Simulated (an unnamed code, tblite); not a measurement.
Isomers of Rb2Pb2Br6 (singlet), found by a short tight-binding search and relaxed with PBE-D4/def2-SVP in the unnamed code.

In the def2 sets Pb, Rb take a core potential; there is no spin–orbit coupling. The xTB rows come from tblite.

Other spin states weren't relaxed.

A:

Cartesian coordinates in Å:
```
Rb 1.647 2.296 1.299
Rb 2.707 -1.496 -2.374
Pb -2.363 1.551 0.088
Pb -0.186 -1.781 0.542
Br -1.105 0.765 2.505
Br -3.005 -1.456 -0.143
Br -0.943 4.048 0.141
Br 0.437 -3.642 -1.511
Br 2.801 -0.827 0.839
Br 0.010 0.543 -1.386
```

B:

```csv
atom,x (Å),y (Å),z (Å)
Rb1,-2.823,0.995,0.816
Rb2,1.513,0.545,2.039
Pb3,0.003,1.362,-2.975
Pb4,0.726,-2.593,-0.760
Br5,2.830,-2.681,0.997
Br6,-0.445,2.922,-0.781
Br7,-1.835,-0.611,-2.346
Br8,-1.067,1.978,3.305
Br9,2.058,-0.068,-1.588
Br10,-0.961,-1.848,1.293
```

Question: Estimate which lies lowest at each level, and how far above it the others are (eV).

Answer: 
```json
{"level": "GFN1-xTB", "A": "0.30", "B": "0.00"}
{"level": "GFN2-xTB", "A": "0.02", "B": "0.00"}
{"level": "PBE-D4/def2-SVP", "A": "0.00", "B": "0.23"}
{"level": "r2SCAN-D4/def2-SVP", "A": "0.00", "B": "0.25"}
{"level": "PBE0-D4/def2-SVP", "A": "0.00", "B": "0.23"}
```
Point groups (tolerance 0.1 Å): A not assigned, B not assigned. Lower isomers may exist.

Run times (inputs of 10 atoms), on AMD EPYC: PBE0-D4/def2-SVP single point in the unnamed code (2 runs), 62 to 67 s each on 6 threads. Each time covers all that its run computed. The hosts were shared with other jobs. The unnamed code was a development build.
